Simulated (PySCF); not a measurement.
C5H13NSe (SMILES CC(C)[Se]N(C)C), singlet, at a GFN2-xTB geometry, atoms displaced at random by about 0.08 Å a coordinate.

PySCF was given this input:
```python
from pyscf import gto, scf, dft

mol = gto.Mole()
mol.atom = '''
    Se    0.255524    0.545701    0.616612
    C    -1.692887    0.474432    0.061642
    C    -2.224416   -0.946977    0.244400
    C    -1.550748    0.976979   -1.472506
    H    -2.101859    1.345404    0.489815
    H    -3.340578   -1.018598   -0.170660
    H    -1.588769   -1.529123   -0.342089
    H    -2.154703   -1.162314    1.368269
    H    -1.071418    1.928179   -1.724695
    H    -2.635884    0.892644   -1.896434
    H    -1.147159    0.264227   -2.119247
    N     0.900551   -0.743511   -0.583816
    C     1.499272   -1.993134    0.259336
    C     2.065680   -0.044992   -1.359055
    H     1.511361   -2.654310   -0.504710
    H     2.465355   -1.650408    0.723183
    H     0.529533   -2.160698    0.908537
    H     2.819971   -0.125958   -0.814781
    H     2.043604   -0.913198   -2.168602
    H     1.617296    0.673733   -1.613549
'''
mol.basis = 'sto-3g'
mol.charge = 0
mol.spin = 0
mol.verbose = 4
mol.build()

mf = dft.RKS(mol)
mf.xc = 'pbe0'
mf.kernel()
g = mf.nuc_grad_method()
grad = g.kernel()
```

Task: Estimate the HOMO-LUMO gap that PySCF with PBE0/STO-3G, gradient returns for this input.

Result: 7.89 eV

Task: Estimate the Mulliken (on the basis functions themselves) charges in atom order that PBE0/STO-3G, gradient returns for this input.

Result: Se1 0.07, C2 -0.12, C3 -0.22, C4 -0.24, H5 0.10, H6 0.07, H7 0.11, H8 0.08, H9 0.08, H10 0.05, H11 0.09, N12 -0.27, C13 -0.18, C14 -0.28, H15 0.11, H16 0.09, H17 0.09, H18 0.12, H19 0.09, H20 0.15

Task: Give the number of basis functions at the level PBE0/STO-3G, gradient.

Result: 61

Task: Roughly what does it cost on one core?

Result: about 40 core-seconds (a rough figure).
